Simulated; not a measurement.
Species: Lr41+. Configuration: [Kr] 4d10 4f14 5s2.

Calculated with a radial shooting solver on a logarithmic mesh with Libxc functionals: Dirac Kohn-Sham, LB94 model potential, spin-unpolarised, spherical densities, finite nucleus; Fermi nuclear charge, rms radius 5.95 fm (estimated from 0.836 A^(1/3) + 0.57 fm).

Energy parts (hartree):
part                   energy
kinetic            48835.4681
electron-nucleus  -95015.1004
Hartree             9866.5918
(The LB94 potential has no energy functional, so no total or exchange-correlation energy is given.)

Orbitals (lengths in bohr, moments of r in powers of bohr; <r^-3> diverges for s and p1/2):
orbital  occ.  eigenvalue (hartree)  <r^-3>      <r>  <1/r>
1s1/2       2             -5704.602       -  0.01142  152.7
2s1/2       2             -1159.628       -  0.04694  39.80
2p1/2       2             -1127.599       -  0.03721  40.02
2p3/2       4             -874.5498   54060  0.04907  26.07
3s1/2       2             -342.4778       -   0.1229  14.26
3p1/2       2             -327.1679       -   0.1144  14.24
3p3/2       4             -266.9369   14180   0.1354  10.52
3d3/2       4             -242.6695    2560   0.1159  10.43
3d5/2       6             -231.3370    1825   0.1218  9.783
4s1/2       2             -129.8415       -   0.2629  6.169
4p1/2       2             -122.5814       -   0.2587  6.088
4p3/2       4             -105.6355    4081   0.2968  4.813
4d3/2       4             -94.10777   718.0   0.2880  4.664
4d5/2       6             -91.09378   496.6   0.2984  4.437
4f5/2       6             -76.05214   134.2   0.2761  4.239
4f7/2       8             -75.16608   123.7   0.2808  4.154
5s1/2       2             -65.86998       -   0.4909  3.119
5p1/2       0             -62.56806       -   0.4955  3.050
5p3/2       0             -56.57167    1509   0.5482  2.592
6s1/2       0             -40.29748       -   0.7916  1.905

The highest occupied level is 5s1/2 at -1792.4 eV. Summed over all electrons, <r^2> = 3.829 bohr^2, which gives a Langevin (diamagnetic) susceptibility term of -3.03 x 10^-6 cm^3/mol.

Timing: the run behind this took 0.17 s (wall time) on one thread (processor not recorded).
